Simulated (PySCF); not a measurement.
A PySCF script (with the pyscf-properties extension) for the NMR shieldings of `[Al]([CH]=C)([Cl])[Br]`, C2H3AlBrCl, on a GFN2-xTB geometry:

```python
import basis_set_exchange as bse
import numpy as np
from pyscf import gto, dft
from pyscf.prop import nmr

atoms = """
C    -1.360467    0.499607    0.009168
C    -0.545872   -0.553729   -0.031393
Al    1.411328   -0.320095   -0.007267
Cl    2.775946   -1.813042   -0.068899
Br    2.136992    1.821253    0.098152
H    -2.438883    0.412376   -0.002713
H    -0.977470    1.510246    0.058197
H    -0.992517   -1.547203   -0.079810
"""
names = dict.fromkeys(["C", "Al", "Cl", "Br", "H"], "pcSseg-1")
basis = {el: gto.basis.parse(bse.get_basis(n, elements=[el], fmt="nwchem")) for el, n in names.items()}
mol = gto.M(atom=atoms, basis=basis, charge=0, verbose=0)
mf = dft.RKS(mol, xc="PBE0")
mf.grids.level = 2
mf.grids.alignment = dft.numint.BLKSIZE   # the property module wants whole blocks of grid points
mf.conv_tol = 1e-9
mf.kernel()

calc = nmr.RKS(mf)   # GIAO
C = mf.mo_coeff
Co = C[:, mf.mo_occ > 0]
resp = mf.gen_response(singlet=True, hermi=2)
def vind(x):   # induced exchange potential for any number of trial vectors
    d = np.einsum("pi,xij,qj->xpq", C, 2 * x.reshape(-1, C.shape[1], Co.shape[1]), Co, optimize=True)
    return np.einsum("xpq,pi,qj->xij", resp(d - d.transpose(0, 2, 1)), C, Co, optimize=True).ravel()
mo1, _ = nmr.rhf.solve_mo1(calc, with_cphf=vind)
sigma = calc.kernel(mo1)
for i, s in enumerate(sigma):   # ppm
    print("%2d %-2s %9.2f" % (i, mol.atom_pure_symbol(i), np.trace(s) / 3))
```

**Question.** What are the results?

**Answer.** 
```
 0 C      28.59
 1 C      43.73
 2 Al    374.22
 3 Cl    904.08
 4 Br   2661.28
 5 H      24.55
 6 H      24.86
 7 H      25.28
```

These numbers come from an equivalent density-fitted implementation of the same equations, which agrees with the script to about 0.01 ppm for H and up to a few tenths of a ppm for heavy atoms, so last digits may differ.

Relativistic effects, spin–orbit coupling among them, are left out; they matter for Br and for the light atoms bonded to it.

Size and cost of the density-fitted run: 138 basis functions, 25 s wall time on 1 thread of an Arm Neoverse N1, shared host; peak memory 0.66 GiB.
